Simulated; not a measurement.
Values are calculated unless marked as measured or tabulated.
All-electron atom: K4+ in [He] 2s2 2p5 3s2 3p3 3d1 (not the ground configuration). Code: a radial shooting solver on a logarithmic mesh with Libxc functionals. Model: non-relativistic Kohn-Sham, r2SCAN, spin-unpolarised, spherical densities, point nucleus; meta-GGA in the generalised Kohn-Sham scheme.

Local quantities along the radius. ELF = 1/(1 + alpha^2) is the electron localisation function; alpha = (tau - tau_W)/tau_unif compares the Pauli kinetic energy density with that of the uniform gas; 4 pi r^2 rho is in e/bohr; -r V(r) is the screened charge that the Kohn-Sham potential presents (atomic units); r v_xc is r times the local exchange-correlation potential (hartree bohr, multiplicative part alone).

r (bohr)    ELF    alpha  4 pi r^2 rho  -r V(r)    r v_xc
0.005348  1.000  0.01168         1.341    18.75   -0.1280
0.006798  1.000  0.01258         2.051    18.68   -0.1521
0.008573  1.000  0.01378         3.050    18.58   -0.1804
0.0109    1.000  0.01554         4.512    18.46   -0.2155
0.01374   1.000  0.01801         6.442    18.30   -0.2556
0.01747   1.000  0.02188         9.040    18.11   -0.3038
0.02204   0.999  0.02778         12.10    17.87   -0.3564
0.02801   0.999  0.03803         15.61    17.57   -0.4162
0.03533   0.997  0.05589         18.87    17.21   -0.4773
0.04491   0.992  0.09234         21.36    16.77   -0.5421
0.05664   0.972   0.1687         22.13    16.27   -0.6074
0.072     0.887   0.3562         20.84    15.69   -0.6723
0.0908    0.619   0.7852         18.09    14.90   -0.5889
0.1154    0.291    1.560         15.35    14.00   -0.5110
0.1456    0.229    1.837         14.76    13.23   -0.6344
0.1851    0.423    1.167         16.94    12.31   -0.7513
0.2334    0.707   0.6430         19.91    11.42   -0.9227
0.2967    0.833   0.4481         20.35    10.37   -0.9769
0.3741    0.810   0.4843         16.46    9.411    -1.009
0.4756    0.487    1.026         10.16    8.210   -0.7141
0.5998    0.116    2.765         6.004    7.312   -0.6258
0.7625    0.217    1.901         5.467    6.575   -0.7071
0.9616    0.668   0.7045         6.203    6.135    -1.007
1.222     0.781   0.5303         5.327    5.583    -1.050
1.542     0.657   0.7229         3.053    5.141   -0.9481
1.96      0.293    1.555         1.072    4.457   -0.4097
2.472     0.039    4.933        0.2387    4.304   -0.2955
3.142     0.002    22.90       0.02984    4.198   -0.1967
3.963     0.000    128.7      0.002332    4.083  -0.08349

On this mesh the ELF has minima near r = 0.13, 0.68 bohr, which separate the shells, and maxima near 0.33 (0.84), 1.2 (0.78).

Self-consistent cycle (total energy in hartree, residual of the potential): 1: -581.417270, 4e+00; 2: -582.296860, 2e+00; 3: -582.816174, 2e-01; 4: -582.816637, 4e-02; 5: -582.816776, 2e-03; 6: -582.816777, 4e-04; 7: -582.816777, 6e-05; 8: -582.816777, 4e-06; 9: -582.816777, 2e-07.

Cost: the run behind this took 0.08 s (wall time) on one thread of Arm Neoverse N1. The host was shared, so the time is rough.
